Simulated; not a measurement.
As3+, configuration [Ar] 3d9.75 4s2 4f0.25 (fractional occupations, a model configuration). Calculated with a radial shooting solver on a logarithmic mesh with Libxc functionals: Dirac Kohn-Sham, PW91, spin-unpolarised, spherical densities, point nucleus; open shells are shared between the two j in proportion to 2j + 1.

X-ray form factor f0, the Fourier transform of the density (f0(0) = 30):

sin(theta)/lambda (1/angstrom),f0 (electrons)
0.05,29.621
0.1,28.679
0.15,27.420
0.2,25.953
0.25,24.375
0.3,22.775
0.4,19.703
0.5,16.923
0.6,14.488
0.8,10.757
1,8.430
1.25,6.831
1.5,5.922
2,4.615

The run behind this took 0.12 s of wall time on one thread (processor not recorded).
